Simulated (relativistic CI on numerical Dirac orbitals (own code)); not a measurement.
**One change at a time: Th33+**

Base calculation: Dirac-Coulomb-Breit CI, orbitals from a KLI potential per configuration, model QED (radiative potential, 1s self-energy scaled to tabulated hydrogen-like ionisation energies), unscaled Slater integrals.

Configurations in the expansion (outside the closed core [Ar] 3d10): 4s²4p⁶4d¹⁰4f¹¹, 4s²4p⁶4d¹⁰4f¹⁰5s, 4s²4p⁶4d⁹4f¹², 4s²4p⁶4d¹⁰4f⁹5s², 4s²4p⁶4d¹⁰4f¹⁰5p, 4s²4p⁶4d⁸4f¹³, 4s²4p⁵4d¹⁰4f¹², 4s²4p⁶4d¹⁰4f¹⁰5d, 4s4p⁶4d¹⁰4f¹², 4s²4p⁴4d¹⁰4f¹³, 4s²4p⁵4d⁹4f¹³, 4p⁶4d¹⁰4f¹³, 4s4p⁶4d⁹4f¹³, 4s4p⁶4d¹⁰4f¹¹5s, 4s4p⁵4d¹⁰4f¹³, 4s4p⁶4d¹⁰4f¹¹6s. Levels of other configurations are missing.

Variants: (1) only the first configuration; (2) non-relativistic limit. Shifts of the energy above 4s²4p⁶4d¹⁰4f¹¹ ⁴I°15/2, in cm⁻¹, for the lowest level and the first level of each name with at least 55 % of one term (blank where a level changes its place among those of its configuration and J or its character, or is not in the variant):

```tsv
Level	Base	Δ(1)	Δ(2)
4s²4p⁶4d¹⁰4f¹¹ ⁴I°15/2	0	0	0
4s²4p⁶4d¹⁰4f¹¹ ⁴I°13/2	73867	-67	-73867
4s²4p⁶4d¹⁰4f¹¹ ²D°5/2	89313	+5268	
4s²4p⁶4d¹⁰4f¹¹ ²K°15/2	126534	+188	-61195
4s²4p⁶4d¹⁰4f¹¹ ⁴G°9/2	135098	+2791	
4s²4p⁶4d¹⁰4f¹¹ ²P°1/2	149879	+6618	-76854
4s²4p⁶4d¹⁰4f¹¹ ⁴D°7/2	169281	+4267	
4s²4p⁶4d¹⁰4f¹¹ ²L°17/2	172935	-759	-64206
4s²4p⁶4d¹⁰4f¹¹ ²L°15/2	245850	-562	-137121
4s²4p⁶4d¹⁰4f¹¹ ⁴D°1/2	252256	+4982	-145994
4s²4p⁶4d¹⁰4f¹¹ ²F°7/2	255240	+5936	
4s²4p⁶4d¹⁰4f¹¹ ²F°5/2	300309	+6777	-161171
4s²4p⁶4d¹⁰4f¹⁰5s ⁶I17/2	1452616		+988454
4s²4p⁶4d¹⁰4f¹⁰5s ⁶I15/2	1530155
```

At this charge energies of transitions that change n are usually good to better than 1 %, and those within a shell (Δn = 0) to a few per cent. Terms inside the open d or f shell come out 10 to 20 % too wide with unscaled integrals.

Ionisation energy from the two ground configurations alone: base 1334.32 eV. The NIST ASD value (theoretical) is 1310 eV.

LS names give the leading component of a level, which can be under half, so a name can repeat, a term be missing and a line seem to break the LS rules.

Run times: 3 timed runs behind this took 0.06 to 1.5 s of wall time each, on one thread (processor not recorded).
